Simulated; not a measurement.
Program: an electronic-structure code.

Input:

```yaml
crystal:
  lattice:
    - [5.048742, 0.0, 0.0]
    - [2.524371, 4.372339, 0.0]
    - [0.0, 0.0, 14.676426]
  atoms:
    - { symbol: H, position: [0.1666667, 0.1666667, 0.0681365] }
    - { symbol: H, position: [0.6666667, 0.1666667, 0.0681365] }
    - { symbol: H, position: [0.1666667, 0.6666667, 0.0681365] }
    - { symbol: H, position: [0.6666667, 0.6666667, 0.0681365] }
    - { symbol: C, position: [0.1666667, 0.1666667, 0.1430866] }
    - { symbol: C, position: [0.6666667, 0.1666667, 0.1430866] }
    - { symbol: C, position: [0.1666667, 0.6666667, 0.1430866] }
    - { symbol: C, position: [0.6666667, 0.6666667, 0.1430866] }
    - { symbol: C, position: [-0.1666667, 0.3333333, 0.1781963] }
    - { symbol: C, position: [0.3333333, 0.3333333, 0.1781963] }
    - { symbol: C, position: [-0.1666667, 0.8333333, 0.1781963] }
    - { symbol: C, position: [0.3333333, 0.8333333, 0.1781963] }
    - { symbol: C, position: [-0.17324722, 0.34583434, 0.28131512] }
    - { symbol: C, position: [0.32805876, 0.3420662, 0.28402106] }
    - { symbol: C, position: [-0.16530511, 0.83975597, 0.28753925] }
    - { symbol: C, position: [0.33136307, 0.83990641, 0.27969238] }
    - { symbol: C, position: [-0.01375435, 0.01050425, 0.31720985] }
    - { symbol: C, position: [0.50165554, 0.00787294, 0.3143092] }
    - { symbol: C, position: [-0.00259914, 0.50544573, 0.31938086] }
    - { symbol: C, position: [0.49593691, 0.51078631, 0.30530056] }
    - { symbol: Al, position: [0.17399915, 0.15272134, 0.41413499], spin: 1.0 }
magnetization:
  spin_polarized: true
basis:
  ecutwfc: 420.0
kpoints:
  mp_grid: { grid: [2, 2, 1] }
hamiltonian:
  xc: lda
  pseudopotentials: { kind: paw, paw: { folder: soft_1 } }
scf:
  occupations: { method: fermi_dirac, width: 0.02 }
  lower_state_search: "off"
  max_iter: 51
md:
  timestep: 0.5
  n_steps: 120
  ensemble: nvt_langevin
  temperature: 600.0
  initial_velocities: maxwell_boltzmann
  seed: 346418
  friction: 0.5
  constraints: [{ sites: [0, 1, 2, 3, 4, 5, 6, 7, 8, 9, 10, 11] }]
```

Command:

```bash
$ dft run input.yaml --threads 1 --pin off --max-ram 3072MiB --backend cpu --events-out ev --progress --plain --runs-dir out
```

**Question.** What happens?

**Answer.** The calculation stopped without meeting its thresholds.

```
[...]
Error: did not converge after 51 iterations: magnetization_residual = 5.16e-3 (threshold 1.00e-7), under the density mixer `msr1`, which `scf.mixing.algorithm: auto` chose by the deck's other keys (type `scf.mixing.algorithm: msr1` to keep it); raise `scf.max_iter`, which need not help a stalled SCF, or adjust the mixing (`scf.mixing`) or, under a smearing, its width (`scf.occupations.width`, in either direction: another width is another result) — the other mixer that `auto` picks from is left …
```

Time and hardware: of two timed runs behind this (inputs of 21 atoms; 1 unconverged or failed), the shorter lasted 26 s of wall time and the longer 78 s, on one thread of Arm Neoverse V1. The hosts were shared with other jobs. The program was a development build.
